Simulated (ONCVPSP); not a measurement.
## Building the ONCV potential for zirconium (Wu-Cohen, fully relativistic).

Input for ONCVPSP 4.0.1:

```
# ATOM AND REFERENCE CONFIGURATION
# atsym  z   nc   nv     iexc    psfile
  Zr 40.00    8    2  -118130      upf
#
#   n    l    f
    1    0    2.00
    2    0    2.00
    2    1    6.00
    3    0    2.00
    3    1    6.00
    3    2   10.00
    4    0    2.00
    4    1    6.00
    4    2    2.00
    5    0    2.00
#
# PSEUDOPOTENTIAL AND OPTIMIZATION
# lmax
    2
#
#   l,   rc,      ep,       ncon, nbas, qcut
    0    2.75    0.00    5    8    2.50
    1    2.05    0.31    4    7    3.50
    2    2.60    0.00    3    7    6.10
#
# LOCAL POTENTIAL
# lloc, lpopt,  rc(5),   dvloc0
    4    5    1.45    0.00
#
# VANDERBILT-KLEINMAN-BYLANDER PROJECTORs
# l, nproj, debl
    0    1    3.00
    1    2    2.10
    2    1    2.20
#
# MODEL CORE CHARGE
# icmod, fcfact, rcfact
    0    0.00    0.00
#
# LOG DERIVATIVE ANALYSIS
# epsh1, epsh2, depsh
   -2.00    5.00    0.02
#
# OUTPUT GRID
# rlmax, drl
    6.00    0.01
#
# TEST CONFIGURATIONS
# ncnf
    4
# nvcnf
#   n    l    f
    2
    4    2    2.00
    5    0    1.00
#
    2
    4    2    2.00
    5    0    0.00
#
    2
    4    2    1.00
    5    0    0.00
#
    3
    4    2    2.00
    5    0    1.00
    5    1    1.00
#
```

Command:

```bash
oncvpspr.x < Zr.dat > Zr.out
```

Output (shortened: citation, most of the input echo, consistency checks and plot data are left out):

```
[... start of the log left out ...]
Begin loop to  construct optimized pseudo wave functions
and semi-local pseudopoentials for all angular momenta

Calculating optimized projector #   1

 for l=   0

    Fraction of norm inside rc  0.240977
    Optimizing pswf for qcut=   2.50 a_B^-1,  ecut=   3.13 Ha
    Residual kinetic energy error=  1.93D-03 Ha

    Energy error per electron        Cutoff
         Ha          eV             Ha
         0.01000     0.27211        1.24
         0.00100     0.02721        9.26
         0.00010     0.00272       20.04
         0.00001     0.00027       23.18

   Wellstate for l =  1  n =  5 kap= -2
     eigenvalue =   0.3100
     asymptotic potential =   0.8100
     half-point radius =  3.5086

   Wellstate for l =  1  n =  6 kap= -2
     eigenvalue =   2.4100
     asymptotic potential =   2.9100
     half-point radius =  3.1993

Calculating optimized projector #   1

 for l=   1

    Fraction of norm inside rc  0.133221
    Optimizing pswf for qcut=   3.50 a_B^-1,  ecut=   6.12 Ha

optimize: ERROR ps0norm > uunorm, code will stop
```

The run stopped because the continuity conditions at rc already need more norm inside rc than the all-electron wave has, so norm conservation cannot be met.

The run took about 0.47 s on one core of a shared server CPU.
